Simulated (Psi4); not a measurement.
Someone meant to run Psi4 with M06/cc-pVDZ on F2Zn, singlet, at a GFN2-xTB geometry (such geometries of metal compounds can be far from the true shape).

Psi4 was given this input:
```
memory 2 GB

molecule {
0 1
  Zn    0.11178456    0.21961568    0.22606771
  F    -0.39394830    0.70092960   -1.31061117
  F     0.02133311   -1.43298187    0.55705213
}

set basis cc-pvdz
set frozen_core df

energy('m06')
print_variables()
```

Output, abridged:

```
Error: option FROZEN_CORE is not contained in the list of available options.

Error: option FROZEN_CORE is not contained in the list of available options.

Did you mean?

Did you mean?

Traceback (most recent call last):
  File "psi4", line 375, in <module>
  File "<string>", line 23, in <module>

RuntimeError:
Fatal Error: FROZEN_CORE is not a valid option.
The most recent 5 function calls were:

psi::PsiException::PsiException(std::__cxx11::basic_string<char, std::char_traits<char>, std::allocator<char> >, char const*, int)

Printing out the relevant lines from the Psithon --> Python processed input file:
      F    -0.39394830    0.70092960   -1.31061117
      F     0.02133311   -1.43298187    0.55705213
    """)
    core.IO.set_default_namespace("")
    core.set_global_option("BASIS", "cc-pvdz")
--> core.set_global_option("FROZEN_CORE", "df")
    energy('m06')
    print_variables()

!----------------------------------------------------------------------------------!
!                                                                                  !
! Fatal Error: FROZEN_CORE is not a valid option.                                  !
! The most recent 5 function calls were:                                           !
! psi::PsiException::PsiException(std::__cxx11::basic_string<char,                 !
!     std::char_traits<char>, std::allocator<char> >, char const*, int)            !
!                                                                                  !
!----------------------------------------------------------------------------------!
```

Question: Diagnose this run.

Answer: An option was typed that Psi4 doesn't have. The program stops before any SCF cycle: `Fatal Error: FROZEN_CORE is not a valid option.`. Mend: drop it, or use the name from the manual with a value that fits.
```diff
 set basis cc-pvdz
-set frozen_core df
```
The mended run converges to -1979.03430 Eh.
